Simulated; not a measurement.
Isoelectronic series with 13 electrons, all held in the configuration [Ne] 3s2 3p1, which need not be the ground one along the series. All-electron calculation, scalar-relativistic Kohn-Sham, r2SCAN, spin-polarised, spherical densities, finite nucleus; open shells are filled with parallel spins first (spin-orbit coupling, left out, can overturn this in heavy ions); meta-GGA in the generalised Kohn-Sham scheme; Fermi nuclear charge, rms radius of each element as measured or else 0.836 A^(1/3) + 0.57 fm. Program: a radial shooting solver on a logarithmic mesh with Libxc functionals. Total energies (hartree) and mean radii <r> (bohr):

| ion | E (hartree) | 3p up | 3s down | 3s up | 2p down |
|---|---|---|---|---|---|
| Al | -242.79133 | 3.367 | 2.548 | 2.591 | 0.6020 |
| Sc8+ | -741.58550 | 0.9657 | 0.9508 | 0.9475 | 0.3042 |
| Cu16+ | -1525.81597 | 0.5883 | 0.5984 | 0.5967 | 0.2034 |
| Rb24+ | -2602.85260 | 0.4237 | 0.4361 | 0.4351 | 0.1524 |
| Rh32+ | -3983.55377 | 0.3306 | 0.3416 | 0.3410 | 0.1214 |
| I40+ | -5682.57998 | 0.2703 | 0.2794 | 0.2790 | 0.1006 |
| Pm48+ | -7719.2111 | 0.2280 | 0.2350 | 0.2347 | 0.08553 |
| Tm56+ | -10118.5593 | 0.1966 | 0.2015 | 0.2013 | 0.07413 |
| Ir64+ | -12913.5615 | 0.1722 | 0.1751 | 0.1750 | 0.06516 |
| At72+ | -16147.8293 | 0.1528 | 0.1537 | 0.1536 | 0.05790 |
| Np80+ | -19879.8692 | 0.1368 | 0.1357 | 0.1356 | 0.05189 |
| Md88+ | -24191.3694 | 0.1234 | 0.1202 | 0.1201 | 0.04681 |
| Mt96+ | -29198.6910 | 0.1121 | 0.1065 | 0.1065 | 0.04245 |
| Ts104+ | -35074.0713 | 0.1022 | 0.09417 | 0.09420 | 0.03866 |

Time and hardware: 14 timed runs behind this needed 0.11 to 0.16 s of wall time each (median 0.11 s), on one thread (processor not recorded).
